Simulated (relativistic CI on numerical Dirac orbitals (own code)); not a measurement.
**Electric-dipole lines of Rg70+**

These numbers are calculated, not measured: Dirac-Coulomb-Breit CI, separate exchange-only KLI orbitals for each configuration, model QED, unscaled Slater integrals (own radial code, finite nucleus).

CI space (outside the closed core [Ar] 3d10): 4s²4p⁶4d⁵, 4s²4p⁶4d⁴4f, 4s²4p⁵4d⁶, 4s²4p⁵4d⁵4f, 4s4p⁶4d⁶, 4s4p⁶4d⁵4f, 4s²4p⁶4d³4f5s, 4s²4p⁶4d⁴5s, 4s²4p⁶4d⁴5p, 4s²4p⁶4d⁴5d, 4s²4p⁵4d⁵5s, 4s²4p⁶4d⁴5f, 4s²4p⁶4d³5s5p, 4s²4p⁶4d⁴5g, 4s4p⁶4d⁴4f5s, 4p⁶4d⁶4f, 4s²4p⁶4d⁴6s, 4p⁶4d⁷, 4p⁵4d⁸, 4p⁵4d⁷4f, 4s²4p⁶4d³5s², 4s²4p⁶4d²4f5s², 4s²4p⁵4d³4f5s², 4s4p⁶4d³4f5s². Double excitations out of closed p, d and f shells are left out; levels of such configurations are missing from the list, as are those of other unlisted configurations, and high levels can miss mixing partners. These lack a partner that the ground configuration has and come out too high: 4s²4p⁵4d⁵5s.

```
λ vac (nm)                  Lower                      Upper   A (s⁻¹)  log gf  S velocity/length
    2.1435    4s²4p⁶4d⁵ ²D5/2 [1]    4s²4p⁶4d⁴4f ²F°5/2 [83]  2.10e+12   -0.06               0.85
    2.1469    4s²4p⁶4d⁵ ⁴D3/2 [5]   4s²4p⁶4d⁴4f ⁴D°3/2 [236]  5.44e+12    0.18               0.85
    2.1499    4s²4p⁶4d⁵ ²D5/2 [1]    4s²4p⁶4d⁴4f ²D°5/2 [81]  1.24e+13    0.71               0.84
    2.1586    4s²4p⁶4d⁵ ²D5/2 [1]    4s²4p⁶4d⁴4f ²P°3/2 [78]  1.22e+13    0.53               0.83
    2.1590    4s²4p⁶4d⁵ ⁶S5/2 [2]   4s²4p⁶4d⁴4f ⁴F°3/2 [208]  6.91e+12    0.29               0.84
    2.1630    4s²4p⁶4d⁵ ⁴G7/2 [3]   4s²4p⁶4d⁴4f ⁴P°5/2 [229]  6.59e+12    0.44               0.84
    2.1632    4s²4p⁶4d⁵ ²G9/2 [6]   4s²4p⁶4d⁴4f ²G°9/2 [234]  4.42e+12    0.49               0.85
    2.1635    4s²4p⁶4d⁵ ⁴G7/2 [3]   4s²4p⁶4d⁴4f ²F°7/2 [228]  1.94e+12    0.04               0.85
    2.1656   4s²4p⁶4d⁵ ⁶S5/2 [11]   4s²4p⁶4d⁴4f ²D°3/2 [395]  9.10e+12    0.41               0.84
    2.1684    4s²4p⁶4d⁵ ⁶S5/2 [2]   4s²4p⁶4d⁴4f ⁴D°5/2 [201]  5.66e+12    0.38               0.84
    2.1720   4s²4p⁶4d⁵ ²H11/2 [4]  4s²4p⁶4d⁴4f ²H°11/2 [224]  8.35e+12    0.85               0.85
    2.1780    4s²4p⁶4d⁵ ⁶S5/2 [2]   4s²4p⁶4d⁴4f ⁶P°5/2 [196]  3.13e+12    0.13               0.85
    2.1789    4s²4p⁶4d⁵ ⁶S5/2 [2]   4s²4p⁶4d⁴4f ²G°7/2 [194]  3.53e+12    0.30               0.87
    2.1789    4s²4p⁶4d⁵ ²D5/2 [7]   4s²4p⁶4d⁴4f ²D°5/2 [231]  4.65e+12    0.30               0.84
    2.1834    4s²4p⁶4d⁵ ²G9/2 [6]   4s²4p⁶4d⁴4f ²F°7/2 [228]  3.50e+12    0.30               0.82
    2.1839    4s²4p⁶4d⁵ ²G9/2 [6]   4s²4p⁶4d⁴4f ²G°9/2 [227]  3.82e+12    0.44               0.84
    2.1859    4s²4p⁶4d⁵ ²F7/2 [8]   4s²4p⁶4d⁴4f ²G°9/2 [234]  6.79e+12    0.69               0.87
    2.1877   4s²4p⁶4d⁵ ⁴D7/2 [12]   4s²4p⁶4d⁴4f ⁴H°7/2 [400]  4.60e+12    0.42               0.85
    2.1884    4s²4p⁶4d⁵ ²G9/2 [6]  4s²4p⁶4d⁴4f ²H°11/2 [224]  3.82e+12    0.52               0.89
    2.1885    4s²4p⁶4d⁵ ²F7/2 [8]   4s²4p⁶4d⁴4f ²D°5/2 [231]  3.82e+12    0.22               0.81
    2.1907    4s²4p⁶4d⁵ ²D5/2 [1]    4s²4p⁶4d⁴4f ⁴D°7/2 [70]  9.44e+12    0.74               0.86
    2.1942   4s²4p⁶4d⁵ ⁴G9/2 [14]   4s²4p⁶4d⁴4f ⁴H°7/2 [400]  3.90e+12    0.35               0.84
    2.1975    4s²4p⁶4d⁵ ⁴D3/2 [5]   4s²4p⁶4d⁴4f ⁴F°5/2 [207]  7.11e+12    0.49               0.86
    2.1978   4s²4p⁶4d⁵ ⁴G9/2 [14]   4s²4p⁶4d⁴4f ⁴G°9/2 [394]  5.90e+12    0.63               0.85
    2.1988  4s²4p⁶4d⁵ ⁴G11/2 [13]  4s²4p⁶4d⁴4f ²H°11/2 [393]  2.49e+12    0.33               0.86
    2.2065    4s²4p⁶4d⁵ ²F7/2 [8]   4s²4p⁶4d⁴4f ²F°7/2 [228]  3.36e+12    0.29               0.83
    2.2084   4s²4p⁶4d⁵ ²H11/2 [4]  4s²4p⁶4d⁴4f ²I°13/2 [198]  7.30e+12    0.87               0.92
    2.2094    4s²4p⁶4d⁵ ⁴G7/2 [3]   4s²4p⁶4d⁴4f ²G°7/2 [194]  3.98e+12    0.37               0.83
    2.2102   4s²4p⁶4d⁵ ²H11/2 [4]  4s²4p⁶4d⁴4f ⁴G°11/2 [197]  1.53e+12    0.13               0.81
    2.2112    4s²4p⁶4d⁵ ⁴G7/2 [3]   4s²4p⁶4d⁴4f ²G°9/2 [192]  3.12e+12    0.36               0.86
    2.2144   4s²4p⁶4d⁵ ²H11/2 [4]  4s²4p⁶4d⁴4f ⁴G°11/2 [193]  1.39e+12    0.09               0.80
    2.2146  4s²4p⁶4d⁵ ⁴G11/2 [13]  4s²4p⁶4d⁴4f ²K°13/2 [387]  3.77e+12    0.59               0.93
    2.2150   4s²4p⁶4d⁵ ²H11/2 [4]   4s²4p⁶4d⁴4f ²G°9/2 [192]  1.91e+12    0.15               0.81
    2.2215   4s²4p⁶4d⁵ ²H11/2 [4]  4s²4p⁶4d⁴4f ⁴H°13/2 [186]  1.77e+12    0.26               0.92
    2.2299  4s²4p⁶4d⁵ ²I13/2 [15]  4s²4p⁶4d⁴4f ²K°13/2 [387]  3.45e+12    0.56               0.84
    2.2302    4s²4p⁶4d⁵ ²G9/2 [6]   4s²4p⁶4d⁴4f ²G°7/2 [194]  2.37e+12    0.15               0.80
    2.2314    4s²4p⁶4d⁵ ²G9/2 [6]  4s²4p⁶4d⁴4f ⁴G°11/2 [193]  3.17e+12    0.45               0.90
    2.2346  4s²4p⁶4d⁵ ²I13/2 [15]  4s²4p⁶4d⁴4f ²K°15/2 [386]  5.85e+12    0.85               0.95
    2.2496  4s²4p⁶4d⁵ ²I13/2 [15]  4s²4p⁶4d⁴4f ²K°15/2 [379]  1.97e+12    0.38               0.95
    2.2566   4s²4p⁶4d⁵ ²H9/2 [19]  4s²4p⁶4d⁴4f ⁴G°11/2 [388]  3.04e+12    0.44               0.89
    2.3205    4s²4p⁶4d⁵ ⁶S5/2 [2]   4s²4p⁶4d⁴4f ⁴D°7/2 [162]  1.89e+12    0.09               0.86
    2.3395   4s²4p⁶4d⁵ ²H11/2 [4]   4s²4p⁶4d⁴4f ²G°9/2 [165]  1.68e+12    0.14               0.82
    2.8086  4s²4p⁶4d⁵ ⁴G11/2 [13]  4s²4p⁶4d⁴4f ²I°13/2 [251]  1.37e+12    0.36               0.91
    2.8376  4s²4p⁶4d⁵ ²I13/2 [15]  4s²4p⁶4d⁴4f ²K°15/2 [248]  1.25e+12    0.38               0.94
    2.8981   4s²4p⁶4d⁵ ²H11/2 [4]   4s²4p⁶4d⁴4f ²I°13/2 [79]  7.11e+11    0.10               0.95
```

Terms are leading LS components. Brackets give the number of a level in order of energy, since labels repeat. The list gives strong lines, with weight on those to low levels, among the lowest 400 of 10805 levels, so that lines to higher ones, which can be the strongest, are missing. Levels whose partners in the same complex of configurations lie outside the list can be far off, and so can their lines. Rates are taken at the computed energies, electric ones in the length gauge. A velocity-to-length ratio far from 1 marks an uncertain rate.

At this charge energies of transitions that change n are usually good to better than 1 %, and those within a shell (Δn = 0) to a few per cent.

LS names give the leading component of a level, which can be under half, so a name can repeat, a term be missing and a line seem to break the LS rules.

Cost: the run behind this took 9.4 s (wall time) on one thread of Intel Xeon 6975P-C (Granite Rapids). The host was shared, so the time is rough.
